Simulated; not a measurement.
Nudged elastic band run: ClFGeH5P

The input (input.yaml):

```yaml
crystal:
  periodic: [false, false, false]
  atoms:
    - { symbol: Ge, position_ang: [-0.316648, -0.469772, -0.296869] }
    - { symbol: F, position_ang: [-0.082939, -0.483199, 1.424595] }
    - { symbol: H, position_ang: [1.070401, -0.540193, -0.940587] }
    - { symbol: Cl, position_ang: [-1.230415, 1.410884, -0.772777] }
    - { symbol: H, position_ang: [-1.301444, -1.596189, -0.62054] }
    - { symbol: P, position_ang: [1.264556, 3.113625, 1.396869] }
    - { symbol: H, position_ang: [2.521026, 3.055117, 2.07945] }
    - { symbol: H, position_ang: [1.808814, 2.56223, 0.195084] }
    - { symbol: H, position_ang: [0.84505, 1.841099, 1.888076] }
basis:
  gaussian: { orbitals: def2-SVP }
hamiltonian:
  xc: pbe0
  dispersion: d4
neb:
  order_check: false
  images: 7
  f_tol: 0.05
  max_iterations: 60
  final_atoms:
    - { symbol: Ge, position_ang: [0.14759674, 0.55517159, -0.32895858] }
    - { symbol: F, position_ang: [0.58384122, -0.66953916, 2.41598764] }
    - { symbol: H, position_ang: [1.13963192, -0.59257817, -0.53559899] }
    - { symbol: Cl, position_ang: [-0.12042632, 1.51173056, -2.26426895] }
    - { symbol: H, position_ang: [-1.2369537, 0.09476738, 0.13455808] }
    - { symbol: P, position_ang: [1.02032435, 2.09679105, 1.17169794] }
    - { symbol: H, position_ang: [2.06554453, 2.5533846, 0.32041338] }
    - { symbol: H, position_ang: [0.10894678, 3.1429718, 0.8544165] }
    - { symbol: H, position_ang: [0.86989549, 0.20090234, 2.58505397] }
  initial_path:
    images:
      - { positions_ang: [[-0.316648, -0.469772, -0.296869], [-0.082939, -0.483199, 1.424595], [1.070401, -0.540193, -0.940587], [-1.230415, 1.410884, -0.772777], [-1.301444, -1.596189, -0.62054], [1.264556, 3.113625, 1.396869], [2.521026, 3.055117, 2.07945], [1.808814, 2.56223, 0.195084], [0.84505, 1.841099, 1.888076]] }
      - { positions_ang: [[-0.24692658, -0.34864419, -0.21979229], [-0.06654452, -0.35559756, 1.57877051], [1.1572383, -0.41455721, -0.83521648], [-1.18012643, 1.52212483, -0.76189688], [-1.17983624, -1.5041186, -0.58774344], [1.20054109, 2.89183409, 1.24710026], [2.42087586, 2.77952913, 1.96897712], [1.71674421, 2.66511624, 0.06385905], [0.7564353, 1.65791528, 1.89924315]] }
      - { positions_ang: [[-0.17720516, -0.22751638, -0.14271558], [-0.05015005, -0.22799613, 1.73294602], [1.24407561, -0.28892142, -0.72984596], [-1.12983787, 1.63336565, -0.75101675], [-1.05822847, -1.41204821, -0.55494688], [1.13652618, 2.67004317, 1.09733152], [2.32072572, 2.50394126, 1.85850425], [1.62467443, 2.76800249, -0.06736591], [0.66782061, 1.47473155, 1.91041029]] }
      - { positions_ang: [[-0.10748374, -0.10638857, -0.06563887], [-0.03375557, -0.10039469, 1.88712153], [1.33091291, -0.16328562, -0.62447544], [-1.0795493, 1.74460648, -0.74013663], [-0.93662071, -1.31997781, -0.52215032], [1.07251126, 2.44825226, 0.94756279], [2.22057559, 2.2283534, 1.74803137], [1.53260464, 2.87088873, -0.19859086], [0.57920591, 1.29154783, 1.92157744]] }
      - { positions_ang: [[-0.03776233, 0.01473924, 0.01143784], [-0.01736109, 0.02720675, 2.04129703], [1.41775022, -0.03764983, -0.51910492], [-1.02926073, 1.85584731, -0.72925651], [-0.81501295, -1.22790742, -0.48935376], [1.00849635, 2.22646135, 0.79779405], [2.12042545, 1.95276553, 1.63755849], [1.44053486, 2.97377498, -0.32981582], [0.49059122, 1.1083641, 1.93274459]] }
      - { positions_ang: [[0.00857744, 0.14984733, -0.07366127], [0.13293948, -0.14697973, 2.13496969], [1.34822064, -0.17638192, -0.52322844], [-0.80205213, 1.76981812, -1.11300962], [-0.92049813, -0.89723872, -0.3333758], [1.01145335, 2.19404377, 0.89127002], [2.10670522, 2.1029203, 1.30827221], [1.10763784, 3.01607418, -0.03375774], [0.58541729, 0.88149866, 2.09582193]] }
      - { positions_ang: [[0.05491721, 0.28495542, -0.15876037], [0.28324006, -0.32116621, 2.22864234], [1.27869107, -0.315114, -0.52735195], [-0.57484352, 1.68378894, -1.49676273], [-1.02598332, -0.56657002, -0.17739784], [1.01441035, 2.1616262, 0.98474599], [2.09298499, 2.25307507, 0.97898593], [0.77474082, 3.05837339, 0.26230034], [0.68024336, 0.65463322, 2.25889928]] }
      - { positions_ang: [[0.10125697, 0.42006351, -0.24385948], [0.43354064, -0.49535269, 2.32231499], [1.20916149, -0.45384608, -0.53147547], [-0.34763492, 1.59775975, -1.88051584], [-1.13146851, -0.23590132, -0.02141988], [1.01736735, 2.12920862, 1.07822197], [2.07926476, 2.40322983, 0.64969966], [0.4418438, 3.10067259, 0.55835842], [0.77506942, 0.42776778, 2.42197663]] }
      - { positions_ang: [[0.14759674, 0.55517159, -0.32895858], [0.58384122, -0.66953916, 2.41598764], [1.13963192, -0.59257817, -0.53559899], [-0.12042632, 1.51173056, -2.26426895], [-1.2369537, 0.09476738, 0.13455808], [1.02032435, 2.09679105, 1.17169794], [2.06554453, 2.5533846, 0.32041338], [0.10894678, 3.1429718, 0.8544165], [0.86989549, 0.20090234, 2.58505397]] }
```

Launched with:

```bash
$ dft run input.yaml --threads 2 --pin off --max-ram 3072MiB --backend cpu --events-out ev --progress --plain --runs-dir out
```

Output, in part (warnings, iteration lines, the closing report on the highest movable image, with atoms numbered from 0):

```
NEB end point (image 0): max|allowed force component| = 2.857e-2 eV/Å (the criterion of neb.relax_end_points is 1.000e-2)
NEB end point (image 8): max|allowed force component| = 1.162e-2 eV/Å (the criterion of neb.relax_end_points is 1.000e-2)
NEB iter   1: max|band force component| = 1.753e1 eV/Å  barrier→ = 5.6702 eV  barrier← = 5.4911 eV  Δτ_max = 0.2000 Å  (236 SCF iters)
NEB iter   2: max|band force component| = 6.371e0 eV/Å  barrier→ = 3.1888 eV  barrier← = 3.0097 eV  Δτ_max = 0.2000 Å  (215 SCF iters)
NEB iter   3: max|band force component| = 2.624e0 eV/Å  barrier→ = 2.3904 eV  barrier← = 2.2113 eV  Δτ_max = 0.2000 Å  (196 SCF iters)
NEB iter   4: max|band force component| = 2.208e0 eV/Å  barrier→ = 1.7890 eV  barrier← = 1.6099 eV  Δτ_max = 0.1979 Å  (195 SCF iters)
NEB iter   5: max|band force component| = 1.959e0 eV/Å  barrier→ = 1.4734 eV  barrier← = 1.2943 eV  Δτ_max = 0.2000 Å  (194 SCF iters)
NEB iter   6: max|band force component| = 5.823e-1 eV/Å  barrier→ = 1.3635 eV  barrier← = 1.1844 eV  Δτ_max = 0.1616 Å  (196 SCF iters)
NEB iter   7: max|band force component| = 6.367e-1 eV/Å  barrier→ = 1.4692 eV  barrier← = 1.2901 eV  Δτ_max = 0.0844 Å  (190 SCF iters)
NEB iter   8: max|band force component| = 7.624e-1 eV/Å  barrier→ = 1.4423 eV  barrier← = 1.2632 eV  CI = image 4  Δτ_max = 0.0846 Å  (186 SCF iters)
NEB iter   9: max|band force component| = 7.320e-1 eV/Å  barrier→ = 1.5733 eV  barrier← = 1.3942 eV  CI = image 4  Δτ_max = 0.1705 Å  (182 SCF iters)
NEB iter  10: max|band force component| = 8.282e-1 eV/Å  barrier→ = 1.9321 eV  barrier← = 1.7530 eV  CI = image 4  Δτ_max = 0.0847 Å  (192 SCF iters)
NEB iter  11: max|band force component| = 7.646e-1 eV/Å  barrier→ = 2.0528 eV  barrier← = 1.8737 eV  CI = image 4  Δτ_max = 0.0425 Å  (189 SCF iters)
NEB iter  12: max|band force component| = 5.839e-1 eV/Å  barrier→ = 2.0426 eV  barrier← = 1.8635 eV  CI = image 4  Δτ_max = 0.0843 Å  (189 SCF iters)
NEB iter  13: max|band force component| = 4.591e-1 eV/Å  barrier→ = 2.0107 eV  barrier← = 1.8316 eV  CI = image 4  Δτ_max = 0.0842 Å  (190 SCF iters)
NEB iter  14: max|band force component| = 4.089e-1 eV/Å  barrier→ = 1.9933 eV  barrier← = 1.8142 eV  CI = image 4  Δτ_max = 0.0841 Å  (191 SCF iters)
NEB iter  15: max|band force component| = 1.826e-1 eV/Å  barrier→ = 1.9807 eV  barrier← = 1.8016 eV  CI = image 4  Δτ_max = 0.0482 Å  (186 SCF iters)
NEB iter  16: max|band force component| = 1.968e-1 eV/Å  barrier→ = 1.9742 eV  barrier← = 1.7951 eV  CI = image 4  Δτ_max = 0.0241 Å  (183 SCF iters)
NEB iter  17: max|band force component| = 1.060e-1 eV/Å  barrier→ = 1.9735 eV  barrier← = 1.7945 eV  CI = image 4  Δτ_max = 0.0277 Å  (178 SCF iters)
NEB iter  18: max|band force component| = 5.506e-2 eV/Å  barrier→ = 1.9738 eV  barrier← = 1.7947 eV  CI = image 4  Δτ_max = 0.0226 Å  (168 SCF iters)
NEB iter  19: max|band force component| = 2.190e-2 eV/Å  barrier→ = 1.9734 eV  barrier← = 1.7943 eV  CI = image 4  Δτ_max = 0.0000 Å  (349 SCF iters)
Total energy: -81094.10698342 eV, -2980.1534640808 hartree
Atom 0 at     0.135086     0.225658    -0.053553 Å, force    -0.016050    -0.009923    -0.002210 eV/Å
Atom 1 at    -0.525303     0.282054     1.860376 Å, force    -0.002994    -0.015885    -0.006718 eV/Å
Atom 2 at     1.480971     0.159935    -0.807189 Å, force     0.001873    -0.000653     0.003882 eV/Å
Atom 3 at    -1.244924     1.494724    -1.107080 Å, force     0.005719     0.000068     0.004186 eV/Å
Atom 4 at    -0.469055    -1.187433    -0.047728 Å, force     0.003625     0.008344     0.001868 eV/Å
Atom 5 at     1.373242     2.303821     1.419189 Å, force    -0.002348     0.020181     0.009756 eV/Å
Atom 6 at     2.551379     1.591606     1.067678 Å, force     0.003580    -0.009174    -0.004072 eV/Å
Atom 7 at     1.094087     2.844852     0.136936 Å, force     0.001633     0.003544    -0.008051 eV/Å
Atom 8 at     0.182918     1.178383     1.884672 Å, force     0.004963     0.003498     0.001359 eV/Å
Dipole moment:     0.321358    -0.234716    -0.144088 e Å
```

The run converged. Beside the main top the profile has a ripple of under 15 meV (maxima at images 4, 6), which may be a very shallow well or noise. A structure lower than the first end lies on the path between it and the top, so the climb from that side starts below the end, which may itself be a saddle point or a shallow side well. Neighbouring images differ by up to 1.8 eV, so the band resolves the path poorly. A vibrational analysis at the climbing image gives one clearly imaginary mode, 910i cm⁻¹, and a faint second one (14i cm⁻¹) that may be numerical noise or a soft torsion: probably a first-order saddle point. The orbitals stay closed-shell, which can raise the energy where a bond breaks towards radicals; this wasn't checked here.

Final band (atoms are numbered from 1 in the order of the input):

| image | path coordinate (Å) | energy (eV) | Ge1–F2 (Å) | P6–H9 (Å) | Ge1–P6 (Å) |
| --- | --- | --- | --- | --- | --- |
| 0 | 0.00 | 0.00 | 1.74 | 1.43 | 4.27 |
| 1 | 1.10 | 0.00 | 1.74 | 1.43 | 4.33 |
| 2 | 2.19 | -0.02 | 1.74 | 1.43 | 4.22 |
| 3 | 3.29 | 0.17 | 1.75 | 1.43 | 3.59 |
| 4 | 4.38 | 1.97 | 2.03 | 1.70 | 2.83 |
| 5 | 5.99 | 0.30 | 3.14 | 2.26 | 2.33 |
| 6 | 7.60 | 0.30 | 3.44 | 2.44 | 2.32 |
| 7 | 9.21 | 0.26 | 3.15 | 2.39 | 2.33 |
| 8 | 10.81 | 0.18 | 3.04 | 2.37 | 2.32 |

The run took 7.8 min on 2 threads of Arm Neoverse V1, with other jobs on the host, peak memory 0.26 GiB.
